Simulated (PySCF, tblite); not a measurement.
Isomers of C5H7N2Si (doublet state). Level: GFN2-xTB in tblite, geometry and Hessian alike; calculated harmonic values, unscaled, isolated species. This tight-binding method is rough: wavenumbers can miss measured ones by several per cent, in bad cases by 10 to 20. Modes of hydrogen on silicon can be 10 to 20 % off. One conformer each. Open shells enter through the occupations alone, without spin polarisation, and single modes of such species can be off by tens of per cent.

Electronic energies: B3LYP/pcH-1 single points on the GFN2-xTB geometries (PySCF, gas phase).

| SMILES | electronic energy, lowest = 0 (kcal/mol) |
| --- | --- |
| [SiH3][CH]c1cncnc1 | 0.6 |
| [SiH2]Cc1cncnc1 | 2.7 |
| [SiH2]Cc1ncccn1 | 0.0 |

Problem. How do GFN2-xTB zero-point energies change the relative energies?

Solution. 
| SMILES | ZPE (kcal/mol) | of it from modes above 1550 cm⁻¹ | electronic (kcal/mol) | with ZPE, lowest = 0 (kcal/mol) | lowest mode (cm⁻¹) | rings |
| --- | --- | --- | --- | --- | --- | --- |
| [SiH2]Cc1ncccn1 | 66.7 | 30.7 | 0.0 | 2.2 | 50 | 1 |
| [SiH3][CH]c1cncnc1 | 63.9 | 27.1 | 0.6 | 0.0 | 72 | 1 |
| [SiH2]Cc1cncnc1 | 66.8 | 30.5 | 2.7 | 5.1 | 58 | 1 |

The zero-point energies span 2.9 kcal/mol, from `[SiH3][CH]c1cncnc1` to `[SiH2]Cc1cncnc1`. With it `[SiH3][CH]c1cncnc1` becomes the lowest.

Problem. And how do the electronic energies of GFN2-xTB itself compare?

Solution. `[SiH2]Cc1ncccn1` 0.0; `[SiH3][CH]c1cncnc1` 1.9; `[SiH2]Cc1cncnc1` 3.6 kcal/mol, lowest = 0. Against the energies above, taken from the same isomer `[SiH2]Cc1ncccn1`, the largest difference is 1.3 kcal/mol.

Problem. What do entropy and thermal enthalpy add at 298.15 K and 1 bar (rigid rotor, harmonic oscillator, one conformer each)?

Solution. 
```tsv
SMILES	point group	symmetry number	S (cal/(mol K))	H − H(0) (kcal/mol)	ZPE + H − H(0) − TS (kcal/mol)
[SiH2]Cc1ncccn1	Cs	1	91.5	5.80	45.2
[SiH3][CH]c1cncnc1	C1	1	91.9	5.94	42.4
[SiH2]Cc1cncnc1	Cs	1	91.3	5.78	45.3
```

S holds R ln(2S + 1) for the spin.

Wall times with 15 atoms in the input: PySCF (3 runs), 86 s to 2.4 min each. They ran on one thread of Arm Neoverse N1 or Arm Neoverse V2. The times give a sense of scale. The hosts were shared with other jobs.
